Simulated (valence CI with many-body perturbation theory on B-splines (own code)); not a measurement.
Rf98+: calculated level list

Calculated by configuration interaction combined with many-body perturbation theory (CI+MBPT): four valence electrons over a frozen Dirac-Fock core [He], a basis of 11 s, 11 p, 10 d, 8 f, 5 g, 2 h functions for each j, with the one-electron correlation potential Σ1, the two-electron term Σ2, the three-electron term Σ3, Breit, model QED; selected CI, second order for the rest, scaled by the run's own slope (own B-spline code, finite nucleus).

No measured spectrum was set against this ion. As an estimate, large intervals hold to a few tenths of a per cent, small ones and those within an open d or f shell to about a per cent. Among the levels kept, up to 1200 cm⁻¹ of a level comes from second order outside the variational space, and about a tenth of that is noise between levels of different J, which matters for small intervals.

Levels 136 to 160 of 160, with energies above the lowest level, (2s^2 2p1/2^2) J=0. "Leading %" is the weight of the configuration and term that name the level; weights of strongly mixed levels are sums over their largest components and can fall short, so below about 35 % the name and the second component can differ from the true leading terms, or belong to a minority configuration. In the jj column 3d3/2^4 stands for four electrons in 3d with j = 3/2.

```tsv
No.	Configuration	Term	J	E (× 10³ cm⁻¹)	Leading %	g	Second component	Leading jj
136	2s2p²3d	³F	3	286730	36	1.293	34 % 2s2p²3d ⁵P	2s 2p1/2 2p3/2 3d5/2 (98 %)
137	2s2p²3d	³D	1	286940	28	1.186	23 % 2s2p²3d ³P	2s 2p1/2 2p3/2 3d5/2 (88 %)
138	2s2p²3d	³D	3	286990	46	1.207	19 % 2s2p²3d ¹F	2s 2p1/2 2p3/2 3d5/2 (86 %)
139	2s2p²3d	³F	4	287040	60	1.178	19 % 2s2p²3d ¹G	2s 2p1/2 2p3/2 3d5/2 (100 %)
140	2s2p²3d	¹D	2	287110	34	1.108	20 % 2s2p²3d ³P	2s 2p1/2 2p3/2 3d5/2 (96 %)
141	2s2p²3d	³D	1	287140	24	1.011	16 % 2p³3p ¹P	2p1/2^2 2p3/2 3p3/2 (57 %)
142	2p³3p	³D	3	287190	40	1.287	18 % 2p³3p ⁵P	2p1/2^2 2p3/2 3p3/2 (81 %)
143	2s2p²3d	³P	0	287370	53		39 % 2s2p²3d ¹S	2s 2p1/2 2p3/2 3d5/2 (93 %)
144	2s2p²3d	¹P	1	287400	27	1.103	21 % 2s2p²3d ³D	2s 2p1/2 2p3/2 3d5/2 (69 %)
145	2p³3p	³P	2	287590	44	1.286	15 % 2p³3p ¹D	2p1/2^2 2p3/2 3p3/2 (91 %)
146	2s2p²3d	³F	4	287940	47	1.086	30 % 2s2p²3d ³G	2s 2p1/2 2p3/2 3d5/2 (100 %)
147	2s2p²3d	³D	3	287970	42	1.217	25 % 2s2p²3d ³F	2s 2p1/2 2p3/2 3d5/2 (97 %)
148	2p³3p	³P	0	288000	62		30 % 2p³3p ¹S	2p1/2^2 2p3/2 3p3/2 (92 %)
149	2s2p²3d	¹F	3	288120	43	1.051	34 % 2s2p²3d ³F	2s 2p1/2 2p3/2 3d5/2 (100 %)
150	2p³3d	³D°	2	288120	33	1.008	19 % 2p³3d ³F°	2p1/2^2 2p3/2 3d3/2 (99 %)
151	2s2p²3d	³P	1	288150	43	1.399	23 % 2s2p²3d ³S	2s 2p1/2 2p3/2 3d5/2 (100 %)
152	2s2p²3d	³P	2	288160	49	1.219	15 % 2s2p²3d ³D	2s 2p1/2 2p3/2 3d5/2 (97 %)
153	2s2p²3d	³D	2	288200	42	1.080	26 % 2s2p²3d ¹D	2s 2p1/2 2p3/2 3d5/2 (100 %)
154	2p³3d	³F°	3	288200	27	1.020	22 % 2p³3d ³G°	2p1/2^2 2p3/2 3d3/2 (99 %)
155	2p³3d	³D°	1	288270	37	1.022	27 % 2p³3d ³P°	2p1/2^2 2p3/2 3d3/2 (99 %)
156	2p³3d	³P°	0	288390	66		23 % 2p³3d ⁵D°	2p1/2^2 2p3/2 3d3/2 (99 %)
157	2p³3d	³F°	4	291970	52	1.205	23 % 2p³3d ⁵D°	2p1/2^2 2p3/2 3d5/2 (99 %)
158	2p³3d	³D°	2	292130	33	1.185	22 % 2p³3d ¹D°	2p1/2^2 2p3/2 3d5/2 (99 %)
159	2p³3d	³D°	3	292300	49	1.191	14 % 2p³3d ¹F°	2p1/2^2 2p3/2 3d5/2 (99 %)
160	2p³3d	¹P°	1	292500	31	1.095	28 % 2p³3d ³P°	2p1/2^2 2p3/2 3d5/2 (99 %)
```

The calculation behind this took 1.7 min on one thread of AMD EPYC 7R43 (Zen 3). The host was shared with other jobs.
